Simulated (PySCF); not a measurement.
Q: Write Cartesian coordinates for `CNB(C)F` as optimised with PBE0-D3(BJ)/def2-SVP.

A: 
```xyz
12
C2H7BFN angstrom
C      1.565    0.102   -0.581
N      0.834   -0.267    0.600
B     -0.548   -0.256    0.822
C     -1.659    0.177   -0.201
F     -0.946   -0.663    2.046
H      0.872    0.452   -1.358
H      2.282    0.919   -0.388
H      2.132   -0.745   -1.004
H      1.410   -0.579    1.375
H     -2.325   -0.678   -0.405
H     -2.292    0.956    0.255
H     -1.288    0.556   -1.162
```

Orientation and origin are arbitrary. Atoms count from 1 in this order. Of the pairs four or more bonds apart, H6···H12 is among the closest relative to their van der Waals radii: 2.17 Å, 90 % of the sum of Bondi's values. B3 (three-coordinate boron) is planar (angles 126.7°, 117.7° and 115.7°, sum 360.0°, 0.00 Å off the plane of its three neighbours). The 5 heavy atoms lie in one plane (0.000 Å rms). N2 (boron-bound nitrogen) is planar (angles 129.1°, 116.2° and 114.7°, sum 360.0°, 0.00 Å off the plane of its three neighbours).

Bonds between heavy atoms (Å): C1–N2 1.437, N2–B3 1.400, B3–C4 1.571, B3–F5 1.350.

Method used: PySCF, PBE0-D3(BJ)/def2-SVP geometry optimisation, gas phase.

Point group: near Cs, missed by 0.12 Å at most; the miss may be what the optimiser left on a soft mode. Whether it is a minimum is left open (no frequencies). One conformer, not necessarily the lowest (C1–N2–B3–C4 0°).

Cost: the PBE0-D3(BJ)/def2-SVP geometry optimisation behind this (12 atoms in its input) needed 26 s of wall time on one thread of Intel Xeon 6975P-C, with a peak memory of 0.43 GiB. The host was shared, so the time is rough.
